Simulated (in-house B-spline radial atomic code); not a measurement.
The outermost shell (largest non-relativistic mean radius) with and without relativity; Dirac values are averaged over j. Computed with a radial B-spline atomic code at the basis-set limit: non-relativistic Hartree-Fock and Dirac-Hartree-Fock, averages of the configuration (point nuclei without relativity, finite nuclei with it).

| ion | configuration | outermost shell | radius non-relativistic (bohr) | radius Dirac (bohr) | radius change (%) | level non-relativistic (eV) | level Dirac (eV) | spin-orbit splitting (eV) |
| --- | --- | --- | --- | --- | --- | --- | --- | --- |
| Ac | [Rn] 6d1 7s2 | 7s | 5.2341 | 4.6016 | -12.084 | -4.381 | -5.1857 | - |
| Th | [Rn] 6d2 7s2 | 7s | 4.9838 | 4.3065 | -13.59 | -4.647 | -5.6993 | - |
| Pa | [Rn] 5f2 6d1 7s2 | 7s | 5.1054 | 4.4156 | -13.512 | -4.489 | -5.41 | - |
| U | [Rn] 5f3 6d1 7s2 | 7s | 5.0503 | 4.3415 | -14.034 | -4.537 | -5.506 | - |
| Np | [Rn] 5f4 6d1 7s2 | 7s | 4.999 | 4.2722 | -14.539 | -4.583 | -5.6016 | - |
| Pu | [Rn] 5f6 7s2 | 7s | 5.1773 | 4.4608 | -13.839 | -4.360 | -5.1388 | - |
| Am | [Rn] 5f7 7s2 | 7s | 5.1311 | 4.4028 | -14.194 | -4.399 | -5.2049 | - |
| Cm | [Rn] 5f7 6d1 7s2 | 7s | 4.8621 | 4.0816 | -16.053 | -4.712 | -5.8968 | - |
| Bk | [Rn] 5f9 7s2 | 7s | 5.0462 | 4.2911 | -14.963 | -4.473 | -5.3401 | - |
| Cf | [Rn] 5f10 7s2 | 7s | 5.0067 | 4.2373 | -15.367 | -4.508 | -5.4089 | - |
| Es | [Rn] 5f11 7s2 | 7s | 4.9689 | 4.1843 | -15.791 | -4.542 | -5.4788 | - |
| Fm | [Rn] 5f12 7s2 | 7s | 4.9327 | 4.1322 | -16.228 | -4.575 | -5.5498 | - |
| Md | [Rn] 5f13 7s2 | 7s | 4.8978 | 4.0807 | -16.684 | -4.607 | -5.6223 | - |
| No | [Rn] 5f14 7s2 | 7s | 4.8642 | 4.0298 | -17.153 | -4.639 | -5.6962 | - |
| Lr | [Rn] 5f14 7s2 7p1 | 7p | 5.2528 | 5.2835 | 0.58434 | -4.155 | -3.8426 | 0.96421 |

Time and hardware: 30 timed runs behind this needed 0.11 to 3.4 s of wall time each (median 1.1 s), on one thread (processor not recorded).
